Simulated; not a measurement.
Two members of one family (Series (ClBeX)2), computed with an electronic-structure code in the gas phase. The two geometries come from different levels. Binding counts from free atoms in the multiplicity of their measured ground term, without zero-point energy. A dash marks a value that wasn't run or was left out as unsound. The structures are stationary points that may keep the symmetry of their start.

First: (ClBe-mu-OH)2 (singlet, charge 0, r2SCAN-D4/def2-SVP geometry).

```xyz
8

Be    0.658    0.629   -0.682
Cl    1.729    1.658   -1.797
O    -0.029    0.838    0.745
Be   -0.657   -0.630    0.682
Cl   -1.733   -1.657    1.796
O     0.032   -0.839   -0.744
H    -0.057    1.557    1.382
H     0.056   -1.557   -1.382
```

| level | HOMO (eV) | LUMO (eV) | gap (eV) | vertical IE (eV) | binding per atom (eV) |
| --- | --- | --- | --- | --- | --- |
| PBE-D4/def2-SVP | -7.13 | -0.97 | 6.16 | – | 4.13 |
| PBE-D4/def2-TZVP | -7.23 | -1.37 | 5.86 | 10.06 | 4.09 |
| PBE0-D4/def2-SVP | -8.59 | -0.21 | 8.38 | – | 4.03 |
| PBE0-D4/def2-TZVP | -8.66 | -0.68 | 7.97 | 10.64 | 4.01 |
| LC-ωPBE/def2-TZVP | -11.51 | 0.90 | 12.40 | – | 4.01 |

Second: (ClBe-mu-NH2)2 (singlet, charge 0, PBE-D4/def2-SVP geometry).

```csv
atom,x (Å),y (Å),z (Å)
Be1,0.8623,0.7360,0.1387
Cl2,2.0638,2.1661,0.2892
N3,-0.2480,0.0483,1.2347
Be4,-0.9357,-0.6329,-0.1682
Cl5,-2.6129,-1.3956,-0.5109
N6,0.3658,-0.2127,-1.1877
H7,-0.8215,0.6692,1.8236
H8,0.1588,-0.6345,1.8942
H9,0.9995,-0.9915,-1.4267
H10,0.1680,0.2476,-2.0870
```

Question: Estimate the same table for the second.

Answer: 
| level | HOMO (eV) | LUMO (eV) | gap (eV) | vertical IE (eV) | binding per atom (eV) |
| --- | --- | --- | --- | --- | --- |
| PBE-D4/def2-SVP | -6.63 | -1.22 | 5.41 | – | 3.78 |
| PBE-D4/def2-TZVP | -6.71 | -1.40 | 5.31 | 9.39 | 3.74 |
| PBE0-D4/def2-SVP | -8.06 | -0.41 | 7.65 | – | 3.70 |
| PBE0-D4/def2-TZVP | -8.11 | -0.75 | 7.36 | 10.00 | 3.68 |
| LC-ωPBE/def2-TZVP | -10.92 | 0.84 | 11.77 | – | 3.66 |

Time and hardware: 20 timed runs behind this (inputs of 8 to 10 atoms) took 0.95 to 37 s of wall time each (median 7.5 s), on 2 to 4 threads of Intel Xeon Platinum 8488C or Intel Xeon at 2.5 GHz. For example: PBE-D4/def2-SVP single point (2 runs, 8 to 10 atoms), 0.95 to 2.9 s each on 2 to 4 threads; LC-wPBE/def2-TZVP single point (2 runs, 8 to 10 atoms), 2.4 to 7 s each on 2 to 4 threads; r2SCAN-D4/def2-SVP relaxation (8 atoms), 9.5 s on 2 threads; PBE-D4/def2-SVP relaxation (10 atoms), 35 s on 4 threads. The times give a sense of scale, and aren't a controlled comparison. The hosts were shared with other jobs. The program was a development build.
